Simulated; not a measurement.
# Molecular dynamics of CH₉AlO₂Si

Input file:

```yaml
crystal:
  periodic: [false, false, false]
  atoms:
    - { symbol: Al, position_ang: [-0.9252, -0.4138, -0.3483] }
    - { symbol: Si, position_ang: [0.4488, 0.0428, 1.9385] }
    - { symbol: O, position_ang: [-0.8247, -1.9976, -0.7831] }
    - { symbol: O, position_ang: [-2.1199, 0.6964, -0.5746] }
    - { symbol: H, position_ang: [0.6283, 0.3301, 0.088] }
    - { symbol: C, position_ang: [0.9437, 0.5699, -1.2455] }
    - { symbol: H, position_ang: [1.78, -0.6033, 1.9556] }
    - { symbol: H, position_ang: [0.7801, 1.4667, 2.1709] }
    - { symbol: H, position_ang: [-0.1353, -0.3703, 3.2246] }
    - { symbol: H, position_ang: [-0.7864, -2.9203, -0.9834] }
    - { symbol: H, position_ang: [-2.8118, 1.3346, -0.6543] }
    - { symbol: H, position_ang: [1.853, 0.0423, -1.5081] }
    - { symbol: H, position_ang: [1.0671, 1.6328, -1.4164] }
    - { symbol: H, position_ang: [0.1024, 0.1897, -1.864] }
magnetization:
  spin_polarized: true
basis:
  gaussian: { orbitals: STO-3G }
hamiltonian:
  xc: { name: BHLYP }
  dispersion: d4
md:
  timestep: 0.5
  n_steps: 150
  ensemble: nve
  temperature: 300.0
  initial_velocities: maxwell_boltzmann
  seed: 912903
```

Command:

```bash
$ dft run input.yaml --threads 1 --pin off --max-ram 2048MiB --backend cpu --events-out ev --progress --plain --runs-dir out
```

It starts from a rough guess of a transition structure, not a stationary point.

Output, in part (step lines, the closing report, with atoms numbered from 0):

```
md step     0: t =     0.00 fs  T =   300.0 K  F+E_penalty+E_count = -19505.88170454 eV  E_kin = 0.465336 eV  conserved = -19505.41636855 eV  (24 SCF iters)
[... lines left out ...]
Total energy: -19509.66518967 eV, -716.9669715945 hartree
Atom 0 at    -1.230184    -0.589187     0.352344 Å, force     0.586096    -1.805538    -4.986418 eV/Å
Atom 1 at     0.075692    -0.127095     2.223009 Å, force     1.418363    -0.337161    -0.794501 eV/Å
Atom 2 at    -0.690386    -1.885255    -0.798990 Å, force     0.105005     1.458663     3.877293 eV/Å
Atom 3 at    -2.263767     0.572705    -0.533983 Å, force     1.737275    -2.576812     1.672411 eV/Å
Atom 4 at     2.583516     1.617625    -2.039894 Å, force    -0.289610    -1.088859    -1.817619 eV/Å
Atom 5 at     2.140351     1.130253    -2.971884 Å, force     0.649485     1.934156     2.827386 eV/Å
Atom 6 at     1.359168    -0.931321     2.256690 Å, force    -1.722559     0.909934     0.034324 eV/Å
Atom 7 at     0.500115     1.268998     2.195154 Å, force    -0.210630    -0.597635    -0.111117 eV/Å
Atom 8 at    -0.595711    -0.256589     3.467666 Å, force    -0.137415    -0.248216     0.349910 eV/Å
Atom 9 at    -0.951508    -1.897369    -1.752864 Å, force    -0.979783     0.942773    -0.387316 eV/Å
Atom 10 at    -2.050821     1.189675     0.218309 Å, force    -0.781478     2.261800     0.332091 eV/Å
Atom 11 at     2.771012     0.418123    -3.416857 Å, force     0.995544    -2.180881     0.364390 eV/Å
Atom 12 at     2.150413     1.845700    -3.751415 Å, force    -1.115314     1.618407    -0.681158 eV/Å
Atom 13 at     1.163134     0.778900    -2.666755 Å, force    -0.254980    -0.290630    -0.679675 eV/Å
Dipole moment:    -0.172554     0.059731     0.221081 e Å
```

The steps, from the saved trajectory:

```
time (fs)  T (K)  potential energy less start (eV)  conserved less start (meV/atom)
      0.0    300                             0.000                             0.00
      2.5    558                            -0.401                            -0.10
      5.0    971                            -1.061                            -1.44
      7.5   1228                            -1.462                            -1.62
     10.0   1291                            -1.539                            -0.14
     12.5   1626                            -2.053                             0.20
     15.0   2588                            -3.573                            -1.71
     17.5   2722                            -3.776                            -1.37
     20.0   2470                            -3.369                            -0.18
     22.5   2416                            -3.285                            -0.15
     25.0   2546                            -3.498                            -0.96
     27.5   2265                            -3.062                            -1.04
     30.0   1997                            -2.637                            -0.31
     32.5   2221                            -2.983                            -0.27
     35.0   2498                            -3.415                            -0.43
     37.5   2328                            -3.150                            -0.37
     40.0   2412                            -3.286                            -0.69
     42.5   2233                            -2.999                            -0.08
     45.0   2178                            -2.919                            -0.44
     47.5   1766                            -2.272                             0.18
     50.0   2080                            -2.770                            -0.59
     52.5   2069                            -2.748                            -0.25
     55.0   2406                            -3.279                            -0.90
     57.5   1775                            -2.282                             0.43
     60.0   1863                            -2.436                            -0.83
     62.5   1376                            -1.664                             0.31
     65.0   1970                            -2.605                            -1.07
     67.5   1801                            -2.326                             0.20
     70.0   2208                            -2.969                            -0.64
     72.5   2187                            -2.927                             0.00
     75.0   2731                            -3.783                            -0.91
```

All steps were run. The conserved energy stayed within 1.7 meV per atom of its start (net change -0.91 meV per atom), so there is no drift, though single steps change it by up to 22 meV in the whole system, a sign of fast motions only just resolved. The system heated up, since it started high on the potential surface and ran downhill. A run of 0.075 ps of so small a system gives no equilibrium averages. The orbitals stay closed-shell, which can raise the energy where a bond breaks towards radicals; this wasn't checked here. Limits of this set-up: minimal basis.

The step under study would form Al1–C6, Si2–H5 and break Al1–Si2, H5–C6. These pairs go: Al1–C6 2.29 → 5.04 Å, Si2–H5 1.88 → 5.24 Å, Al1–Si2 2.71 → 2.33 Å, H5–C6 1.39 → 1.14 Å. In the last frame they stand as before the step (other bonds may differ from the relaxed reactants and products). Also parted: Al1–H5 1.78 → 5.01 Å. It ends as AlH5O2Si + CH4. Pairs count as bonded within 1.25 times the sum of covalent radii (0.12 Å more for H–H).

Last frame:

```xyz
14
Properties=species:S:1:pos:R:3
Al -1.230 -0.589 0.352
Si 0.076 -0.127 2.223
O -0.690 -1.885 -0.799
O -2.264 0.573 -0.534
H 2.583 1.618 -2.040
C 2.140 1.130 -2.972
H 1.359 -0.931 2.257
H 0.500 1.269 2.195
H -0.596 -0.257 3.468
H -0.952 -1.897 -1.753
H -2.051 1.190 0.218
H 2.771 0.418 -3.417
H 2.150 1.846 -3.751
H 1.163 0.779 -2.667
```

Run time: 9 min on 1 thread of Arm Neoverse V2, on a shared host, peak memory 0.16 GiB.
